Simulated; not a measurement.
Initial-state core-level shifts of neutral seaborgium when its valence configuration changes from [Rn] 5f14 6d4 7s2. Calculated with a radial shooting solver on a logarithmic mesh with Libxc functionals: scalar-relativistic Kohn-Sham, r2SCAN, spin-polarised, spherical densities, finite nucleus; open shells are filled with parallel spins first (spin-orbit coupling, left out, can overturn this in heavy ions); meta-GGA in the generalised Kohn-Sham scheme; Fermi nuclear charge, rms radius 5.97 fm (estimated from 0.836 A^(1/3) + 0.57 fm). Shifts are changes of the shell-averaged eigenvalues in eV (positive: less bound); the change of the density at the nucleus, which sets a Mossbauer isomer shift, is in e/bohr^3, on a base of 2.34e+07.

| valence | 1s | 3d | 4f | 6s | density at nucleus |
|---|---|---|---|---|---|
| 5f13 6d5 7s2 | -6.733 | -7.647 | -7.553 | -3.821 | +459 |
| 5f14 6d3.5 7s2 7p0.5 | -1.800 | -1.822 | -1.817 | -1.829 | +100 |
| 5f14 6d4 7p2 | -3.654 | -3.609 | -3.619 | -3.655 | -1395 |
| 5f14 6d4 7s1.5 7p0.5 | -0.963 | -0.956 | -0.958 | -0.970 | -275 |
| 5f14 6d3 7s2 7p1 | -3.571 | -3.615 | -3.604 | -3.624 | +197 |
| 5f13 6d4 7s2 7p1 | -10.515 | -11.475 | -11.367 | -7.624 | +678 |
| 5f14 6d5 7s1 | +1.597 | +1.650 | +1.641 | +1.642 | -641 |
| 5f12 6d6 7s1.5 7p0.5 | -15.063 | -16.948 | -16.726 | -8.943 | +668 |
| 5f11 6d7 7s2 | -21.412 | -24.352 | -23.965 | -11.855 | +1509 |

Time and hardware: 10 timed runs behind this needed 0.29 to 0.35 s of wall time each (median 0.33 s), on one thread of AMD EPYC 7R43. The hosts were shared with other jobs, which can slow a run.
